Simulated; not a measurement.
Values are calculated unless marked as measured or tabulated.
Species: Fl. Configuration: [Rn] 5f14 6d9 7s2 7p3 (a chosen configuration; the ground configuration is not known). Level of theory: scalar-relativistic Kohn-Sham, PBEsol, spin-polarised, spherical densities, point nucleus; open shells are filled with parallel spins first (spin-orbit coupling, left out, can overturn this in heavy ions) (a radial shooting solver on a logarithmic mesh with Libxc functionals).

Local quantities along the radius. ELF = 1/(1 + alpha^2) is the electron localisation function; alpha = (tau - tau_W)/tau_unif compares the Pauli kinetic energy density with that of the uniform gas (summed over spins); s = |grad rho|/(2 (3 pi^2)^(1/3) rho^(4/3)) is the reduced gradient; r v_xc is r times the local exchange-correlation potential of spin up (hartree bohr). tau is taken from the large components.

r (bohr)     ELF    alpha       s   r v_xc
0.0009876  1.000  0.01653  0.9938  -0.2073
0.001159   1.000  0.01943  0.9340  -0.2245
0.00136    0.999  0.02312  0.8839  -0.2434
0.001596   0.999  0.02793  0.8431  -0.2638
0.001873   0.999  0.03429  0.8110  -0.2857
0.002198   0.998  0.04293  0.7873  -0.3088
0.002579   0.997  0.05494  0.7718  -0.3327
0.003027   0.995  0.07208  0.7643  -0.3570
0.003552   0.991  0.09722  0.7645  -0.3811
0.004202   0.981   0.1375  0.7725  -0.4054
0.004931   0.962   0.1975  0.7860  -0.4267
0.005787   0.921   0.2919  0.8020  -0.4456
0.006791   0.838   0.4405  0.8137  -0.4614
0.007969   0.694   0.6647  0.8084  -0.4743
0.009352   0.518   0.9654  0.7675  -0.4856
0.01097    0.382    1.272  0.6744  -0.4986
0.01288    0.330    1.424  0.5362  -0.5209
0.01511    0.367    1.314  0.3971  -0.5630
0.01788    0.488    1.025  0.3058  -0.6298
0.02098    0.629   0.7679  0.2865  -0.7035
0.02462    0.728   0.6118  0.3167  -0.7737
0.02889    0.759   0.5640  0.3746  -0.8302
0.0339     0.715   0.6317  0.4399  -0.8658
0.03979    0.582   0.8472  0.4821  -0.8791
0.04669    0.414    1.189  0.4504  -0.8821
0.05479    0.347    1.371  0.3254  -0.9090
0.0643     0.434    1.142  0.2097  -0.9975
0.07606    0.607   0.8054  0.2032   -1.122
0.08926    0.692   0.6665  0.2790   -1.210
0.1047     0.643   0.7456  0.3754   -1.238
0.1229     0.462    1.080  0.4127   -1.212
0.1442     0.341    1.390  0.2998   -1.205
0.1693     0.446    1.115  0.1692   -1.317
0.1986     0.638   0.7540  0.1965   -1.457
0.2331     0.699   0.6559  0.3220   -1.520
0.2736     0.588   0.8367  0.4666   -1.458
0.3236     0.344    1.380  0.4864   -1.321
0.3798     0.327    1.434  0.2771   -1.315
0.4457     0.546   0.9124  0.1986   -1.446
0.523      0.648   0.7367  0.2884   -1.530
0.6137     0.591   0.8319  0.4016   -1.513
0.7202     0.482    1.036  0.4674   -1.435
0.8452     0.440    1.128  0.4662   -1.372
0.9918     0.490    1.021  0.4596   -1.346
1.164      0.542   0.9191  0.4995   -1.318
1.377      0.534   0.9337  0.5769   -1.263
1.616      0.493    1.015  0.6599   -1.196
1.896      0.463    1.078  0.7448   -1.133
2.225      0.468    1.066  0.8334   -1.082
2.611      0.514   0.9720  0.9295   -1.038
3.064      0.581   0.8500   1.056  -0.9873
3.596      0.620   0.7823   1.271  -0.9123
4.22       0.593   0.8287   1.662  -0.7877
4.952      0.475    1.051   2.325  -0.6205
5.858      0.274    1.628   3.502  -0.4801
6.874      0.105    2.918   5.508  -0.4136
8.067      0.025    6.204   9.437  -0.3501
9.467      0.004    16.04   17.84  -0.2470
11.11      0.000    51.71   37.45  -0.1438

On this mesh the ELF has minima near r = 0.013, 0.055, 0.14, 0.38, 0.85, 1.9 bohr, which separate the shells, and maxima near 0.029 (0.76), 0.089 (0.69), 0.23 (0.70), 0.52 (0.65), 1.2 (0.54), 3.6 (0.62).

Self-consistent cycle (total energy in hartree, residual of the potential): 1: -49426.76935, 2e+01; 2: -49429.45388, 1e+01; 3: -49425.32511, 2e+00; 4: -49424.19080, 2e-01; 5: -49424.18612, 2e-02; 6: -49424.19548, 2e-03; 7: -49424.19598, 5e-04; 8: -49424.19606, 4e-04; 9: -49424.19606, 1e-04; 10: -49424.19606, 2e-05; 11: -49424.19606, 1e-06; 12: -49424.19606, 7e-08; 13: -49424.19606, 4e-08; 14: -49424.19606, 2e-09.

The calculation behind this took 0.57 s of wall time on one thread of Arm Neoverse N1. The host was shared with other jobs, which can slow a run.
